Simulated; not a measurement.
Input file for the program: U-PBE/cc-pVTZ on BH6N (SMILES B.N), a point of a bond scan (R = 1.087 Å).

Input:
```yaml
crystal:
  periodic: [false, false, false]
  atoms:
    - {symbol: B, position_ang: [0.24110658, 0.71646625, 0.54143343]}
    - {symbol: H, position_ang: [0.97858859, 0.31153348, 1.23029241]}
    - {symbol: H, position_ang: [0.69017431, 1.54276761, -0.21704457]}
    - {symbol: H, position_ang: [-0.78508878, 1.06009332, 1.07861883]}
    - {symbol: N, position_ang: [-0.18885986, -0.56121119, -0.42410721]}
    - {symbol: H, position_ang: [-0.58238584, -1.31760815, 0.12826495]}
    - {symbol: H, position_ang: [0.61665346, -0.92530833, -0.92480236]}
    - {symbol: H, position_ang: [-0.88339810, -0.28033829, -1.11028583]}
basis:
  gaussian:
    orbitals: cc-pVTZ
hamiltonian:
  xc: {name: PBE}
magnetization: {spin_polarized: true, initial_magnetization: 0}
```

The log:

```
WARN dft: RAYON_NUM_THREADS=1 ignored (pool sized by the plan → 1); use --threads N
Functional definition: PBE
integrals: 0.04 GiB planned
747 factors; their error is unknown
mean field: 0.49 GiB planned
mean field evaluation 1: about -2252.8937 eV, gradient 4.3e1 eV
mean field evaluation 2: about -2240.2214 eV, gradient 6.6e1 eV
mean field evaluation 4: about -2261.4758 eV, gradient 3.9e0 eV
mean field evaluation 8: about -2261.5435 eV, gradient 2.3e-2 eV
mean field -2261.54346516 eV, -83.1101894152 hartree, gradient 3.4e-5 eV, S^2 0.000000; 0 other end points of the search recorded, 0 dependent functions left out
reference -2261.54350019 eV, -83.1101907026 hartree; 9, 9 occupied and 135, 135 virtual orbitals, 747 factors
Total energy: -2261.54350019 eV, -83.1101907026 hartree
```

The calculation finished and met its thresholds.

Cost: about 1.4 core-seconds (a rough figure).
